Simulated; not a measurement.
A set of 12 reactions (ligand exchange), with CCSD(T)/CBS values in kJ/mol:

```json
{"reaction": "`BOC#N` + `N[SiH](F)F` → `BN[SiH](F)F` + `N#CO`", "ΔE": "-7.4"}
{"reaction": "`BCCCCl` + `C[SiH2]N[SiH3]` → `BN([SiH3])[SiH2]C` + `CCCCl`", "ΔE": "-129.5"}
{"reaction": "`[CH3][GeH2][Se]C` + `OC=S` → `[CH3][GeH2][O]C=S` + `C[SeH]`", "ΔE": "22.9"}
{"reaction": "`C[SiH](O)[Si](O)(F)F` + H–F → `O[Si](F)(F)F` + `C[SiH2]O`", "ΔE": "-161.9"}
{"reaction": "`B[SiH2][GeH3]` + `CNC` → `BN(C)C` + `[SiH3][GeH3]`", "ΔE": "-177.4"}
{"reaction": "`[SiH3][SiH2][InH2]` + CH₃SH → `CS[SiH2][SiH3]` + `[InH3]`", "ΔE": "-13.0"}
{"reaction": "`[NH2][GeH2][SiH2]F` + `CBO` → `CBO[SiH2]F` + `[NH2][GeH3]`", "ΔE": "-102.9"}
{"reaction": "`O[SiH2][SiH2]F` + CH₃OH → `CO[SiH2][SiH2]O` + H–F", "ΔE": "37.1"}
{"reaction": "`C#C[O][AlH][CH3]` + HI → `[CH3][AlH][I]` + `C#CO`", "ΔE": "-2.5"}
{"reaction": "`[SiH3]OBCl` + `[CH3][Al]([CH3])[OH]` → `[CH3][Al]([CH3])[O]BCl` + `O[SiH3]`", "ΔE": "-20.7"}
{"reaction": "`[SiH3]N[SiH2]O[SiH3]` + `[OH][In]([Cl])[O][SiH3]` → `[SiH3][O][In]([Cl])[O][SiH3]` + `O[SiH2]N[SiH3]`", "ΔE": "4.6"}
{"reaction": "`N[SiH2]O[SiH2][SiH3]` + `[SiH3]SS` → `[SiH3]SS[SiH3]` + `N[SiH2]O[SiH3]`", "ΔE": "-63.1"}
```

Calculated with an electronic-structure code (gas phase, PBE0-D4/def2-TZVP geometries, no zero-point term in ΔE). CBS: MP2 limit from def2 TZ/QZ plus the TZ coupled-cluster correction, frozen cores. This one scheme is used for every species. Functionals use def2-TZVPP. B3LYP here is the variant with VWN-RPA as its local correlation; programs differ in this. Elements past krypton have def2 core potentials. For Ge, I, In, Se outer-core shells are correlated without core-valence functions, which leaves a few kJ/mol of doubt a bond. Scalar relativity is left out up to krypton. One conformer a species, not always the lowest. Close contacts that the SMILES don't draw, and that count in the energies: Cl···Al 2.55 Å in `[CH3][Al]([CH3])[O]BCl`.

Task: Give the mean, mean absolute and largest difference (level minus CCSD(T)/CBS, kJ/mol) for: PBE-D4, PBE0-D4, ωB97M-V, B2PLYP, r2SCAN, PBE0, B3LYP, HF/def2-TZVPP, SCS-MP2/def2-TZVPP, CCSD/def2-TZVPP, MP2/def2-QZVPP, HF/CBS(def2), MP2/CBS(def2), CCSD/CBS(def2). (Estimate.)

Result: The calculation gave: 
| level | mean | mean absolute | largest |
| --- | --- | --- | --- |
| PBE-D4 | 6.7 | 8.4 | 30.4 |
| PBE0-D4 | 4.2 | 6.4 | 18.6 |
| ωB97M-V | -0.5 | 2.4 | -5.8 |
| B2PLYP | -0.1 | 3.8 | 7.9 |
| r2SCAN | 1.3 | 3.3 | 6.8 |
| PBE0 | 4.2 | 5.9 | 15.0 |
| B3LYP | 2.8 | 4.9 | 10.8 |
| HF/def2-TZVPP | -3.6 | 12.6 | -37.5 |
| SCS-MP2/def2-TZVPP | -3.2 | 5.0 | -12.2 |
| CCSD/def2-TZVPP | -0.3 | 3.0 | -8.9 |
| MP2/def2-QZVPP | -3.4 | 3.6 | -10.8 |
| HF/CBS(def2) | -4.1 | 13.8 | -41.3 |
| MP2/CBS(def2) | -3.0 | 3.6 | -11.6 |
| CCSD/CBS(def2) | 0.3 | 1.9 | -5.2 |

The largest T1 diagnostic in the set is 0.018, for `OC=S` (customary mark 0.02).

CCSD(T)/CBS is a level of theory with its own doubt, and the functionals carry their triple-zeta basis error, so these figures describe this set and don't rank the functionals.

Wall times of runs on species here (2 to 15 atoms): PBE-D4/def2-TZVPP single point (47 runs), 0.2 to 17 s each on 2 to 4 threads, plus one NVIDIA H100 GPU for 6 of the runs; B97M-V/def2-TZVPP single point (34 runs), 0.45 to 32 s each on 2 to 4 threads, plus one NVIDIA H100 GPU for one of the runs; wB97M-V/def2-TZVPP single point (47 runs), 0.55 to 50 s each on 2 to 4 threads, plus one NVIDIA H100 GPU for 6 of the runs; CCSD(T)/def2-QZVPP single point (12 runs), 0.75 to 87 s each on 2 to 4 threads, plus one NVIDIA H100 GPU for 5 of the runs; CCSD(T)/def2-TZVPP single point (47 runs), 0.25 s to 9.4 min each on 2 to 4 threads, plus one NVIDIA H100 GPU for 11 of the runs; PBE0-D4/def2-TZVP vibrational analysis (33 runs), 1.2 s to 7.1 min each on 2 to 4 threads, plus one NVIDIA H100 GPU for one of the runs. They ran on various AMD EPYC, Arm Neoverse and Intel Xeon processors (where recorded). Some hosts and some GPUs were shared with other jobs. The program was a development build.
